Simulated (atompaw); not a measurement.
## PBEsol PAW (atompaw) dataset for niobium (Nb), scalar-relativistic all-electron reference.

niobium, PAW, made with atompaw 4.2.0.5 (PBEsol, scalar-relativistic). Core [Ar] 3d10 4s2, reference 4p6 4d3 5s0 5p0 (charge +2). Waves: 5s (bound, empty): rc 3.00 bohr; 5s channel at 0.3 Ry: rc 3.00 bohr; 4p (bound): rc 1.70 bohr; 5p (bound, empty): rc 3.00 bohr; 4d (bound): rc 3.00 bohr; 4d channel at 3.95 Ry: rc 3.00 bohr. Local part: bessel scheme, radius 2.45 bohr. Core correction: smooth core density matched at 2.25 bohr. Augmentation charge: sinc compensation charge, radius 2.90 bohr; PAW radius 3.00 bohr; waves and projectors: custom polynom vanderbiltortho.

All-electron outer shells of the reference configuration (PBEsol, scalar-relativistic, ld1.x):

```tsv
shell	level (eV)	outermost node (bohr)	outermost maximum (bohr)
4s	-75.83	0.53	1.02
4p	-51.83	0.54	1.12
4d	-19.08	0.55	1.45
5s	-16.81	1.38	2.72
5p	-12.06	1.57	3.28
```

Calculated quality:

```
Cutoffs needed                                           : 25 Ry and 45 Ry (the cutoffs (Ry, on a coarse ladder) from which the occupation-weighted sum of valence levels, in a spherical-Bessel basis at the reference potential, stays within 10 and 1 mRy of its value at 400 Ry)
Ghost test                                               : no extra level below or beside the all-electron valence levels (s, p, d, f tested) (spherical-Bessel basis up to 400 Ry, 20 bohr box)
Lowest eigenvalue of the overlap operator                : 0.10 (s channel)
Overlap eigenvalues printed by atompaw (projector basis) : 4.54e-05, 0.0875, 0.534, 19.6, 65.1, 1.3e+05
Share of each valence orbital outside the PAW sphere     : 5s 47 %, 4p 0 %, 5p 69 %, 4d 8 %
```

Generation and tests took about 2.1 s on one core of a shared server CPU.
